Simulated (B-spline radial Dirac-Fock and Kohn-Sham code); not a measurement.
Satellites and hypersatellites of the K lines of Ac

System: the free actinium atom, configuration [Rn] 6d1 7s2.

Input file task.json (cfg lists n, l and occupation; rrms is the nuclear radius in fm):

```json
{"items": [{
  "Z": 89,
  "q": 0,
  "cfg": [[1, 0, 2], [2, 0, 2], [2, 1, 6], [3, 0, 2], [3, 1, 6], [3, 2, 10], [4, 0, 2], [4, 1, 6], [4, 2, 10], [4, 3, 14], [5, 0, 2], [5, 1, 6], [5, 2, 10], [6, 0, 2], [6, 1, 6], [6, 2, 1], [7, 0, 2]],
  "A": 227,
  "rrms": 5.6697,
  "do": ["binding", "quiet", "double"]
}]}
```

Command: `python xray_run.py task.json out`

These are calculated numbers from a radial B-spline solver; the model is Dirac-Fock energy differences between relaxed states, corrected for Breit and QED terms. Each two-hole energy is an average over J within one jj subconfiguration, not an observable level; in light atoms, where LS coupling holds, the j-resolved values are not observed lines, and for a K spectator the Kα1 hypersatellite is nearly forbidden. Correlation energy is missing from these numbers.

Lines without a spectator: Kα2 (K-L2) 87669.7 eV, Kα1 (K-L3) 90881.4 eV, Kβ3 (K-M2) 102089.0 eV, Kβ1 (K-M3) 102829.1 eV. Shifts in eV with one spectator hole (a dash: not computed, or left out as unreliable):

| spectator hole | Kα2 | Kα1 | Kβ3 | Kβ1 |
| --- | --- | --- | --- | --- |
| K (1s) | +1321.4 | +1474.1 | +1726.5 | +1763.1 |
| L2 (2p1/2) | +183.0 | +262.1 | – | +459.8 |
| L3 (2p3/2) | +109.4 | +131.0 | +296.8 | – |
| M2 (3p1/2) | – | +44.3 | +76.8 | +92.0 |
| M3 (3p3/2) | +18.08 | – | +55.4 | +58.0 |
| M4 (3d3/2) | +5.25 | +2.48 | – | – |
| M5 (3d5/2) | -1.05 | +4.34 | – | – |
